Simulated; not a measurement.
Reactions of H₂OSSi (`O[Si]S`).

Gas-phase electronic energies from the program, PBE0-D4/def2-TZVP geometries. CCSD(T)/CBS adds triple-zeta CCSD(T) − MP2 to the extrapolated MP2 energy (def2 sets, frozen cores). Small cases extrapolate CCSD(T) itself. Functionals use def2-TZVPP. def2 core potentials past Kr. For Br, In outer-core shells are correlated without core-valence functions, which leaves a few kJ/mol of doubt a bond. Scalar relativity is left out up to krypton. Each species was taken in one conformer, which may not be the lowest.

```json
{"reaction": "`O[Si]S` + CH₃OH → `CO[Si]O` + H₂S", "HF/CBS(def2) (kJ/mol)": "-68", "PBE-D4 (kJ/mol)": "-44", "PBE0-D4 (kJ/mol)": "-47", "r2SCAN-D4 (kJ/mol)": "-54", "CCSD(T)/CBS(def2) (kJ/mol)": "-57"}
{"reaction": "`O[Si]S` + H–F → `O[Si]F` + H₂S", "HF/CBS(def2) (kJ/mol)": "-116", "PBE-D4 (kJ/mol)": "-79", "PBE0-D4 (kJ/mol)": "-82", "r2SCAN-D4 (kJ/mol)": "-90", "CCSD(T)/CBS(def2) (kJ/mol)": "-91"}
{"reaction": "`O[Si]S` + `O[SiH3]` → `[SiH3]O[Si]S` + H₂O", "HF/CBS(def2) (kJ/mol)": "-17", "PBE-D4 (kJ/mol)": "-13", "PBE0-D4 (kJ/mol)": "-15", "r2SCAN-D4 (kJ/mol)": "-14", "CCSD(T)/CBS(def2) (kJ/mol)": "-19"}
{"reaction": "`O[Si]S` + `[CH3][In]([NH2])[Cl]` → `N[Si]O` + `[CH3][In]([SH])[Cl]`", "HF/CBS(def2) (kJ/mol)": "-106", "PBE-D4 (kJ/mol)": "-83", "PBE0-D4 (kJ/mol)": "-91", "r2SCAN-D4 (kJ/mol)": "-91", "CCSD(T)/CBS(def2) (kJ/mol)": "-88"}
{"reaction": "`O[Si]S` + HBr → `O[Si]Br` + H₂S", "HF/CBS(def2) (kJ/mol)": "-58", "PBE-D4 (kJ/mol)": "-46", "PBE0-D4 (kJ/mol)": "-48", "r2SCAN-D4 (kJ/mol)": "-49", "CCSD(T)/CBS(def2) (kJ/mol)": "-50"}
{"reaction": "`O[Si]S` + `BC[SiH2]O` → `O[SiH]` + `O[SiH2]CBS`", "HF/CBS(def2) (kJ/mol)": "20", "PBE-D4 (kJ/mol)": "14", "PBE0-D4 (kJ/mol)": "14", "r2SCAN-D4 (kJ/mol)": "16", "CCSD(T)/CBS(def2) (kJ/mol)": "13"}
{"reaction": "`O[Si]S` + H₂S → `S[Si]S` + H₂O", "HF/CBS(def2) (kJ/mol)": "39", "PBE-D4 (kJ/mol)": "10", "PBE0-D4 (kJ/mol)": "11", "r2SCAN-D4 (kJ/mol)": "17", "CCSD(T)/CBS(def2) (kJ/mol)": "19"}
{"reaction": "`O[Si]S` + NH₃ → `N[Si]S` + H₂O", "HF/CBS(def2) (kJ/mol)": "21", "PBE-D4 (kJ/mol)": "17", "PBE0-D4 (kJ/mol)": "14", "r2SCAN-D4 (kJ/mol)": "17", "CCSD(T)/CBS(def2) (kJ/mol)": "15"}
{"reaction": "`O[Si]S` + `CNC` → `CN(C)[Si]O` + H₂S", "HF/CBS(def2) (kJ/mol)": "-8", "PBE-D4 (kJ/mol)": "-8", "PBE0-D4 (kJ/mol)": "-9", "r2SCAN-D4 (kJ/mol)": "-12", "CCSD(T)/CBS(def2) (kJ/mol)": "-16"}
{"reaction": "`O[Si]S` + `[SiH3]N[SiH3]` → `[SiH3]N([SiH3])[Si]S` + H₂O", "HF/CBS(def2) (kJ/mol)": "61", "PBE-D4 (kJ/mol)": "25", "PBE0-D4 (kJ/mol)": "25", "r2SCAN-D4 (kJ/mol)": "33", "CCSD(T)/CBS(def2) (kJ/mol)": "26"}
```

Largest T1 diagnostic: 0.016, for `O[SiH]`.

Extrapolated directly: `O[Si]S` + H–F → `O[Si]F` + H₂S; `O[Si]S` + H₂S → `S[Si]S` + H₂O; `O[Si]S` + NH₃ → `N[Si]S` + H₂O.

Wall times of runs on species here (2 to 12 atoms): PBE-D4/def2-TZVPP single point (24 runs), 0.2 to 8.5 s each on 2 to 4 threads; PBE0-D4/def2-TZVPP single point (24 runs), 0.15 to 9.6 s each on 2 to 4 threads; r2SCAN-D4/def2-TZVPP single point (24 runs), 0.45 to 16 s each on 2 to 4 threads; CCSD(T)/def2-TZVPP single point (24 runs), 0.25 s to 5.4 min each on 2 to 4 threads, plus one NVIDIA H100 GPU for 2 of the runs; PBE0-D4/def2-TZVP relaxation (24 runs), 0.6 s to 1.9 min each on 2 to 4 threads; PBE0-D4/def2-TZVP vibrational analysis (23 runs), 0.8 s to 7.4 min each on 2 to 4 threads. They ran on various AMD EPYC, Arm Neoverse and Intel Xeon processors (where recorded). Some hosts and some GPUs were shared, and the program was a development build.
